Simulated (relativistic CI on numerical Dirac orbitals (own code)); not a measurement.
# Mc³⁺: q coefficients and field-shift factors

Method of calculation: Dirac-Coulomb-Breit CI, separate exchange-only KLI orbitals for each configuration, valence Slater integrals scaled by 0.85, P86 correlation energy added to each configuration, derivatives by finite differences, QED left out (own radial code, finite nucleus).

Configurations in the expansion (outside the closed core [Rn] 5f14): 6d¹⁰7s², 6d¹⁰7s7p, 6d¹⁰7s7d, 6d⁹7s²7p, 6d¹⁰7s7f, 6d⁹7s²6f, 6d¹⁰7p², 6d⁹7p³, 6d⁹6f7p². Double excitations out of closed p, d and f shells are left out; levels of such configurations are missing from the list, as are those of other unlisted configurations, and high levels can miss mixing partners.

With x = (α/α₀)² − 1 an excitation energy changes as ω = ω₀ + qx; K = 2q/ω₀ is the relative enhancement. Terms are leading LS components, so labels can repeat. The field-shift factor is F = δν/δ⟨r²⟩ for the transition from the lowest level.

Lowest level 6d¹⁰7s² ¹S0.

```
        Level  ω₀ (cm⁻¹)  q (cm⁻¹)       K  F (GHz/fm²)
6d¹⁰7s7p ³P°0    74099.6     59740    1.61        -1600
6d¹⁰7s7p ³P°1    81882.3     61370     1.5        -1570
6d⁹7s²7p ³P°2   108043.6   -205200    -3.8          571
6d⁹7s²7p ³F°3   111825.7   -213000   -3.81          630
6d¹⁰7s7p ³P°2   143913.3     54460   0.757        -1210
6d⁹7s²7p ³F°2   146587.7    -46840  -0.639         20.5
6d¹⁰7s7p ¹P°1   150986.8     11080   0.147         -642
6d¹⁰7s7p ¹P°1   160223.1      6627  0.0827         -497
6d⁹7s²7p ³F°4   178039.7    -64990   -0.73          233
6d⁹7s²7p ¹D°2   181252.5    -61470  -0.678          203
6d⁹7s²7p ³D°3   183979.4    -64530  -0.702          235
6d⁹7s²7p ¹P°1   185408.5    -48230   -0.52          128
  6d¹⁰7p² ³P0   191409.7    137200    1.43        -3230
```

For a near-neutral ion this model can misplace configurations by up to about 10,000 cm⁻¹ (more where the count of f electrons changes) and terms by 10 to 25 % of their spread. Rates follow the energies as ν³ (E1, M1) or ν⁵ (E2), so they and the lifetimes can be off by large factors. The fine structure of a lone outer electron comes out too small, for d and f at times inverted, and misplaced configurations move strength between like terms.
